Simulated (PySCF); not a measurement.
**$^{31}$P chemical shifts**

Theory: shieldings: GIAO PBE0/pcSseg-1, GFN2-xTB structure, in PySCF 2.14 (averaged over atoms made equivalent by symmetry, fast rotation or ring inversion, non-relativistic Hamiltonian, single conformer, in vacuum).

Shieldings were converted by a linear fit to measured shifts: $^{31}$P (scatter 18.1 ppm rms vs H3PO4, solution or neat liquid). Occasional misses reach two or three times the rms, and more in compound classes unlike the fitted ones.

Task: Give the $^{31}$P shifts of `C=CP=C=C(F)C(C)C`, `CCc1cpccn1`, `Cc1cc(C)pcn1`, `Fc1cpc([SiH3])o1`, `Cc1cpcc(C)n1`.

Result: 
```
        compound                                     environment  δ (ppm)
C=CP=C=C(F)C(C)C                        phosphorus bonded to 2 C    120.6
      CCc1cpccn1  phosphorus bonded to 2 C, in a 6-membered ring    233.4
    Cc1cc(C)pcn1  phosphorus bonded to 2 C, in a 6-membered ring    164.3
Fc1cpc([SiH3])o1  phosphorus bonded to 2 C, in a 5-membered ring    180.8
    Cc1cpcc(C)n1  phosphorus bonded to 2 C, in a 6-membered ring    228.4
```

Task: Match the shifts 235.4, 167.6, 110.6 ppm to `C/C(F)=P/C1=CCCC1`, `CCc1ccpcn1`, `Cc1cnpc(C)c1`.

Result: 235.4: Cc1cnpc(C)c1 (phosphorus bonded to C, N, in a 6-membered ring); 167.6: CCc1ccpcn1 (phosphorus bonded to 2 C, in a 6-membered ring); 110.6: C/C(F)=P/C1=CCCC1 (phosphorus bonded to 2 C).

Cost: 8 timed runs behind this (PBE0/pcSseg-1 NMR shielding; inputs of 11 to 19 atoms) needed 13 s to 2.8 min of wall time each (median 77 s), on one thread of AMD EPYC 9R45 or Arm Neoverse V1 (where recorded). Some hosts were shared with other jobs.
